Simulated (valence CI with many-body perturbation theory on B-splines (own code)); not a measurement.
## Hyperfine factors and g values of Hs86+

Computed by valence CI with perturbative core correlation (CI+MBPT): four valence electrons over a frozen Dirac-Fock core [Ar], radial functions for each j: 7 s, 7 p, 8 d, 6 f, 4 g, 1 h, with the one-electron correlation potential Σ1, the two-electron term Σ2, the three-electron term Σ3, Breit, model QED; selected CI, second order for the rest, scaled by the run's own slope (own B-spline code, finite nucleus).

No measured spectrum was set against this ion. As an estimate, large intervals hold to a few tenths of a per cent, small ones and those within an open d or f shell to about a per cent. Excitations out of the core, of the other parity, are not computed and may begin above about 405 eV (a cautious bound); beyond it only levels of the ground parity were kept, without lifetimes. Only levels of the ground parity were solved; by the run's estimate the other parity begins above the list, which can be wrong where configurations are misplaced.

A/g_I is the dipole constant over the nuclear g factor μ/I (μ in nuclear magnetons, uniformly magnetised nucleus), B/Q the quadrupole constant per barn. Both hold the static response of the core; the bare values leave it out. Large factors of s and p1/2 electrons are usually good to 5 to 10 %; those of open d and f shells near neutrality can be off by tens of per cent, and small factors of p3/2, d and f electrons come from cancelling terms and can be off by a factor of two or in sign, in half-filled shells by more. B is blank for J = 1/2, where it vanishes, and for nearly pure S terms. Energies count from the lowest level. Levels with J = 0 are left out.

Levels are named by their leading jj configuration (3d3/2^4 stands for four electrons in 3d with j = 3/2), which in mixed levels can hold well under half, so a name can repeat and another be missing.

```tsv
Level	E (eV)	g	A/g_I (MHz)	A/g_I bare	B/Q (MHz/b)	B/Q bare
(3d3/2^3 3d5/2) J=1	412.42	1.475	-58200	-51600	61900	61100
(3d3/2^3 3d5/2) J=4	427.60	1.026	252000	255000	-9240	-12000
(3d3/2^3 3d5/2) J=2	437.92	1.142	171000	175000	314000	314000
(3d3/2^3 3d5/2) J=3	442.28	1.062	229000	232000	247000	245000
```

Time and hardware: the run behind this took 18 s of wall time on one thread of Intel Xeon at 2.3 GHz. The host was shared, so the time is rough.
